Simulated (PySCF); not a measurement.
Broadened absorption spectrum of C5H7F3O

Compound: C5H7F3O.
InChI=1S/C5H7F3O/c6-4-1-3(2-9-4)5(7)8/h3-5H,1-2H2/t3-,4-/m0/s1

Method used: PySCF, TDDFT B3LYP/def2-SVPD, vertical, gas phase, core orbitals frozen in the response. The structure is a single GFN2-xTB conformer in the gas phase; no vibrational or solvent corrections.

Computed states:

```csv
state,E (eV),f
S1,7.66,0.0013
S2,8.41,0.010
S3,8.50,0.011
S4,8.53,0.011
S5,8.76,0.0021
S6,8.95,0.0056
S7,8.98,0.0041
S8,9.18,0.018
```

Broadening: Gaussians 0.5 eV wide at half height, area fixed by f = 4.319×10⁻⁹ ∫ε dν̃. The width is an assumption, not a result. The curve ends short of the highest state used, and states not computed would add to its high-energy end.

(1) Give the broadened spectrum and its maxima.

(2) Coming from long wavelengths, where does ε first pass 100 L mol⁻¹ cm⁻¹?

## Answers

(1) 
λ (nm), ε (L mol⁻¹ cm⁻¹) and a bar:
```
    144.5       1718 #############################
    145.7       1781 ##############################
    146.9       1711 #############################
    148.1       1510 #########################
    149.3       1224 #####################
    150.5        913 ###############
    151.7        629 ###########
    152.9        404 #######
    154.1        247 ####
    155.3        150 ###
    156.5         99 ##
    157.7         77 #
    158.9         72 #
    160.1         73 #
    161.3         74 #
    162.6         72 #
    163.8         66 #
    165.0         57 #
    166.2         46 #
    167.4         35 #
    168.6         25 
    169.8         17 
    171.0         11 
    172.2          7 
    173.4          4 
    174.6          2 
    175.8          1 
    177.0          1 
    178.2          0 
    179.4          0
```

Maxima: 161 nm (7.68 eV), ε about 74, made up of S1 (97%) (hardly more than a shoulder); 146 nm (8.51 eV), ε about 1800, made up of S2 (28%), S3 (33%) and S4 (32%) (ε in L mol⁻¹ cm⁻¹; maxima over ε = 5, shares over 10%).

(2) At about 156 nm (7.93 eV), 0.26 eV above S1.

Without π bonds the low states are Rydberg-like; a valence basis with one diffuse set may place them up to an eV too high.

Run time: the TDDFT B3LYP/def2-SVPD run behind this (16 atoms in its input) took 1.9 min on one thread of Arm Neoverse N1, with a peak memory of 0.97 GiB. The host was shared with other jobs.
